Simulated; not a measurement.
Exchange energies: the exact (Fock) value of the Kohn-Sham orbitals and density-functional approximations, in hartree. Species: N4+ [He] 2s1; B2+ [He] 2s1. Method: non-relativistic Kohn-Sham, PBE, spin-polarised, spherical densities, point nucleus; computed with a radial shooting solver on a logarithmic mesh with Libxc functionals. Every spin shell is full or empty, so the densities are truly spherical. Functionals are evaluated on that one density, not self-consistently.

| functional | N4+ | B2+ |
|---|---|---|
| exact | -4.66478 | -3.21950 |
| LDA | -4.0450 | -2.7897 |
| RPBE | -4.6787 | -3.2317 |
| OPTX | -4.6572 | -3.2162 |
| WC | -4.5101 | -3.1136 |
| SOGGA | -4.3957 | -3.0342 |
| B86b | -4.6462 | -3.2084 |
| G96 | -4.6591 | -3.2167 |
| EV93 | -4.8672 | -3.3640 |
| TPSS | -4.6818 | -3.2319 |
| MS2 | -4.6841 | -3.2346 |

Time and hardware: two timed runs behind this took 0.07 s of wall time each, on one thread (processor not recorded).
